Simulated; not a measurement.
Reactions of CH5AlClN, SMILES `[CH3][Al]([NH2])[Cl]`.

Computed with an electronic-structure code on PBE0-D4/def2-TZVP structures; ΔE is electronic, products minus reactants. CBS: MP2 limit from def2 TZ/QZ plus the TZ coupled-cluster correction, frozen cores. This one scheme is used for every species, atoms too. DFT in def2-TZVPP. Open shells (•) are unrestricted, without spin–orbit coupling. Spin–orbit coupling would lower the free atoms: a little for Al, C, Cl. Elements past krypton have def2 core potentials. Bonds to I, In, Se, Sn, Ti are less sure, by a few kJ/mol each and by 10 to 20 or more in all where they break to atoms, as the def2 sets lack core-valence functions. Scalar relativity is left out up to krypton. One conformer a species, not always the lowest. Close contacts that the SMILES don't draw, and that count in the energies: Cl···Al 2.70 Å in `[NH2][AlH][CH2]Cl`.

```
                                                                                               reaction  MP2/CBS(def2) (kJ/mol)  PBE-D4 (kJ/mol)  HF/CBS(def2) (kJ/mol)  CCSD/CBS(def2) (kJ/mol)  CCSD(T)/CBS(def2) (kJ/mol)
                                             `[CH3][Al]([NH2])[Cl]` + H₂S → `[CH3][Al]([SH])[Cl]` + NH₃                     -25              -28                    -15                      -20                         -22
                                                              `[CH3][Al]([NH2])[Cl]` → `C[NH][AlH][Cl]`                      95               87                     80                       90                          90
                                   `[CH3][Al]([NH2])[Cl]` + `CCCC(C)C` → `[NH2][AlH][Cl]` + `CCCCC(C)C`                      48               48                     36                       44                          45
                                                    `[CH3][Al]([NH2])[Cl]` → Al• + C• + Cl• + 5 H• + N•                    3237             3216                   2354                     3150                        3192
                                                           `[CH3][Al]([NH2])[Cl]` → `[NH2][AlH][CH2]Cl`                     252              233                    253                      248                         245
                `[CH3][Al]([NH2])[Cl]` + `[F][In]([F])[I]` → `[NH2][Al]([F])[Cl]` + `[CH3][In]([F])[I]`                    -138             -118                   -129                     -133                        -131
                      `[CH3][Al]([NH2])[Cl]` + `[Cl][SnH2][SeH]` → `C[Se][SnH2][Cl]` + `[NH2][AlH][Cl]`                      50               52                     52                       53                          52
                                            `[CH3][Al]([NH2])[Cl]` + H₂S → `[CH3][Al]([NH2])[SH]` + HCl                      57               52                     68                       58                          56
`[CH3][Al]([NH2])[Cl]` + `[OH][Ti]([F])([SH])[Cl]` → `[CH3][Al]([NH2])[SH]` + `[OH][Ti]([F])([Cl])[Cl]`                       7                2                     -1                        4                           5
                    `[CH3][Al]([NH2])[Cl]` + `FC[SiH2][SiH3]` → `[CH3][Al]([NH2])[SiH2][SiH3]` + `FCCl`                     198              165                    208                      194                         189
```

Largest T1 diagnostic: 0.025, for `[OH][Ti]([F])([SH])[Cl]`, so its coupled-cluster energy is less sure.

Wall-clock times of runs on species here (2 to 23 atoms): PBE-D4/def2-TZVPP single point (21 runs), 0.2 to 8.5 s each on 2 to 4 threads, plus one NVIDIA H100 GPU for 3 of the runs; PBE0-D4/def2-TZVPP single point (21 runs), 0.2 to 12 s each on 2 to 4 threads, plus one NVIDIA H100 GPU for 3 of the runs; PBE0-D4/def2-TZVP relaxation (20 runs), 0.6 s to 3.3 min each on 2 to 4 threads, plus one NVIDIA H100 GPU for 4 of the runs; CCSD(T)/def2-TZVPP single point (21 runs), 0.25 s to 4.7 min each on 2 to 4 threads, plus one NVIDIA H100 GPU for 5 of the runs; PBE0-D4/def2-TZVP vibrational analysis (16 runs), 1.5 s to 4.2 min each on 2 to 4 threads. They ran on various AMD EPYC, Arm Neoverse and Intel Xeon processors (where recorded). Some hosts and some GPUs were shared with other jobs. The program was a development build.
